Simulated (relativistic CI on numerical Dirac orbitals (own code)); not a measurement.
# Level scheme of Lv⁴⁹⁺

Method of calculation: Dirac-Coulomb-Breit CI, separate exchange-only KLI orbitals for each configuration, model QED (radiative potential, 1s self-energy scaled to tabulated hydrogen-like ionisation energies up to Z = 110 and extrapolated), unscaled Slater integrals (own radial code, finite nucleus).

Configurations in the expansion (outside the closed core [Kr] 4d10): 4f14.5s2.5p5, 4f14.5s2.5p4.5d, 4f14.5s.5p6, 4f14.5s2.5p4.5f, 4f14.5s.5p5.5d, 4f14.5s2.5p4.5g, 4f14.5s.5p5.5f, 4f14.5s2.5p3.5d.5f, 4f14.5s2.5p4.6s, 4f14.5s.5p5.5g, 4f13.5s2.5p6, 4f14.5s.5p4.5d2, 4f14.5p6.5d, 4f14.5s2.5p4.6p, 4f14.5p6.5f, 4f14.5s2.5p3.5f.6s, 4f14.5s.5p4.5d.6s, 4f14.5s2.5p4.6d, 4f14.5p6.6s, 4f14.5s.5p5.6s, 4f13.5s2.5p5.5d, 4f14.5s2.5p3.5f.5g, 4f14.5s.5p4.5d.5g, 4f14.5p6.5g, 4f14.5p5.5d2, 4f14.5p4.5d3, 4f14.5p4.5d2.5f, 4f14.5p4.5d2.5g, 4f14.5s2.5p3.5d.6s, 4f14.5s2.5p2.5d2.6s, 4f14.5s2.5p2.5d.5f.6s, 4f14.5s.5p3.5d2.6s, 4f14.5s2.5p2.5d.5g.6s, 4f14.5s.5p3.5d.5f.6s, 4f14.5s2.5p3.6s2, 4f14.5s2.5p2.5d.6s2, 4f14.5s2.5p2.5f.6s2, 4f14.5s.5p3.5d.6s2, 4f14.5s2.5p2.5g.6s2, 4f14.5s.5p3.5f.6s2. Double excitations out of closed p, d and f shells are left out; levels of such configurations are missing from the list, as are those of other unlisted configurations, and high levels can miss mixing partners. These lack a partner that the ground configuration has and come out too high: 4f14.5s2.5p4.6s, 4f13.5s2.5p6, 4f14.5s2.5p4.6p, 4f14.5s2.5p4.6d, 4f13.5s2.5p5.5d.

The lowest level is 4f14.5s2.5p5 2P°_3/2, with 100 % of that term; Hund's rules for 4f14.5s2.5p5 give 2P° with J = 3/2, in agreement.

| No. | Configuration | Term | J | E (eV) | % | Lifetime (s) | jj configuration (%) |
| --- | --- | --- | --- | --- | --- | --- | --- |
| 1 | 4f14.5s2.5p5 | 2P° | 3/2 | 0.000 | 100 |  | 5p3/2^3 (100) |
| 2 | 5p4(3P).5d | 4D | 3/2 | 175.467 | 33 | 9.54e-11 | 5p3/2^2 5d3/2 (100) |
| 3 | 5p4(3P).5d | 4D | 5/2 | 178.823 | 35 | 4.28e-11 | 5p3/2^2 5d3/2 (98) |
| 4 | 5p4(3P).5d | 4P | 1/2 | 179.127 | 51 | 8.69e-12 | 5p3/2^2 5d3/2 (99) |
| 5 | 5p4(3P).5d | 2F | 7/2 | 180.213 | 37 | 5.03e-03 | 5p3/2^2 5d3/2 (100) |
| 6 | 5p4(1S).5d | 2D | 3/2 | 188.972 | 67 | 7.40e-11 | 5p3/2^2 5d3/2 (99) |
| 7 | 5p4(1D).5d | 2F | 7/2 | 229.525 | 49 | 1.23e-06 | 5p3/2^2 5d5/2 (100) |
| 8 | 5p4(3P).5d | 4F | 9/2 | 230.525 | 67 | 1.36e-06 | 5p3/2^2 5d5/2 (100) |
| 9 | 5p4(3P).5d | 2P | 1/2 | 235.138 | 61 | 1.79e-12 | 5p3/2^2 5d5/2 (98) |
| 10 | 5p4(1S).5d | 2D | 5/2 | 242.986 | 55 | 1.04e-10 | 5p3/2^2 5d5/2 (100) |
| 11 | 5p4(3P).5d | 2P | 3/2 | 249.208 | 44 | 5.25e-13 | 5p3/2^2 5d5/2 (99) |
| 12 | 5p4(3P).5d | 2D | 5/2 | 253.296 | 63 | 3.67e-13 | 5p3/2^2 5d5/2 (98) |
| 13 | 4f14.5s2.5p5 | 2P° | 1/2 | 336.419 | 99 | 1.77e-09 | 5p1/2 5p3/2^4 (99) |
| 14 | 4f14.5s.5p6 | 2S | 1/2 | 462.926 | 92 | 1.49e-13 | 5s (92) |
| 15 | 5p4(1D).5f | 2F° | 5/2 | 462.932 | 42 | 5.54e-13 | 5p3/2^2 5f5/2 (99) |
| 16 | 5p4(1D).5f | 2D° | 3/2 | 464.540 | 39 | 5.54e-13 | 5p3/2^2 5f5/2 (98) |
| 17 | 5p4(3P).5f | 4F° | 7/2 | 466.191 | 38 | 5.25e-13 | 5p3/2^2 5f5/2 (92) |
| 18 | 5p4(3P).5f | 4D° | 1/2 | 467.314 | 67 | 5.57e-13 | 5p3/2^2 5f5/2 (99) |
| 19 | 5p4(3P).5f | 2G° | 9/2 | 467.691 | 37 | 4.78e-13 | 5p3/2^2 5f5/2 (99) |
| 20 | 5p4(1S).5f | 2F° | 5/2 | 476.049 | 61 | 5.16e-13 | 5p3/2^2 5f5/2 (92) |
| 21 | 5p4(1D).5f | 2G° | 9/2 | 479.428 | 50 | 7.09e-13 | 5p3/2^2 5f7/2 (99) |
| 22 | 5p4(3P).5f | 4G° | 11/2 | 480.425 | 67 | 6.72e-13 | 5p3/2^2 5f7/2 (100) |
| 23 | 5p4(3P).5f | 2D° | 3/2 | 484.503 | 48 | 7.99e-13 | 5p3/2^2 5f7/2 (98) |
| 24 | 5p4(3P).5f | 2F° | 7/2 | 488.358 | 59 | 7.77e-13 | 5p3/2^2 5f7/2 (93) |
| 25 | 5p4(3P).5f | 2D° | 5/2 | 490.230 | 48 | 7.78e-13 | 5p3/2^2 5f7/2 (92) |
| 26 | 5p4(1S).5f | 2F° | 7/2 | 492.503 | 64 | 7.20e-13 | 5p3/2^2 5f7/2 (99) |
| 27 | 5p4(3P).5d | 4D | 1/2 | 507.574 | 81 | 5.45e-12 | 5p1/2 5p3/2^3 5d3/2 (98) |
| 28 | 5p4(3P).5d | 4F | 3/2 | 512.321 | 35 | 3.34e-11 | 5p1/2 5p3/2^3 5d3/2 (98) |
| 29 | 5p4(3P).5d | 4F | 5/2 | 515.161 | 50 | 3.73e-12 | 5p1/2 5p3/2^3 5d3/2 (99) |
| 30 | 5p4(1D).5d | 2G | 7/2 | 516.138 | 59 | 2.88e-09 | 5p1/2 5p3/2^3 5d3/2 (99) |
| 31 | 5p4(3P).5d | 2D | 5/2 | 529.591 | 43 | 7.82e-14 | 5p1/2 5p3/2^3 5d3/2 (99) |
| 32 | 5p4(1D).5d | 2P | 1/2 | 529.774 | 32 | 5.71e-14 | 5p1/2 5p3/2^3 5d3/2 (94) |
| 33 | 5p4(1D).5d | 2P | 3/2 | 530.287 | 37 | 8.33e-14 | 5p1/2 5p3/2^3 5d3/2 (98) |
| 34 | 5p4(3P).5d | 4D | 7/2 | 563.582 | 46 | 2.16e-09 | 5p1/2 5p3/2^3 5d5/2 (99) |
| 35 | 5p4(3P).5d | 2P | 3/2 | 566.903 | 51 | 1.72e-11 | 5p1/2 5p3/2^3 5d5/2 (99) |
| 36 | 5p4(3P).5d | 2F | 5/2 | 568.653 | 46 | 9.70e-10 | 5p1/2 5p3/2^3 5d5/2 (99) |
| 37 | 5p4(1D).5d | 2G | 9/2 | 568.722 | 67 | 2.39e-09 | 5p1/2 5p3/2^3 5d5/2 (99) |
| 38 | 5p4(1D).5d | 2D | 5/2 | 571.196 | 48 | 9.72e-11 | 5p1/2 5p3/2^3 5d5/2 (97) |
| 39 | 5p4(1D).5d | 2F | 7/2 | 574.758 | 73 | 2.44e-09 | 5p1/2 5p3/2^3 5d5/2 (99) |
| 40 | 5p4(3P).6s | 4P | 5/2 | 582.316 | 66 | 5.17e-13 | 5p3/2^2 6s (98) |
| 41 | 5p4(3P).6s | 2P | 3/2 | 585.564 | 55 | 8.46e-14 | 5p3/2^2 6s (99) |
| 42 | 5p4(3P).5d | 2D | 3/2 | 591.114 | 64 | 3.30e-13 | 5p1/2 5p3/2^3 5d5/2 (97) |
| 43 | 5p4(1S).6s | 2S | 1/2 | 591.704 | 57 | 1.62e-13 | 5p3/2^2 6s (87) |
| 44 | 5p4(3P).5d | 2P | 1/2 | 595.060 | 56 | 2.48e-13 | 5p1/2 5p3/2^3 5d5/2 (84) |
| 45 | 5p3(2P°).5d<3F°>.5f | 4I | 9/2 | 635.519 | 29 |  | 5p3/2 5d3/2 5f5/2 (99) |

Energies count from the lowest computed level; ° marks odd parity; lifetimes are radiative, by E1, M1, E2, M2, E3 decay to levels of this space only; some are left blank where a channel outside the calculation adds to the decay or the decay crosses a small, uncertain gap. Percentages are summed over parent terms; the parents shown are those of the largest component, closed shells are left out there, and <> holds an intermediate term. Filled j subshells are mostly left out of the jj labels.

The mean weight of the leading LS term, summed over parents, in these 45 levels is 55 %, and that of the leading jj configuration (from the same eigenvectors) 97 %, so jj coupling describes them better and the LS labels are nominal.

At this charge energies of transitions that change n are usually good to better than 1 %, and those within a shell (Δn = 0) to a few per cent.

LS names give the leading component of a level, which can be under half, so a name can repeat, a term be missing and a line seem to break the LS rules.

The calculation behind this took 11 s on one thread of Arm Neoverse V2. The host was shared with other jobs.
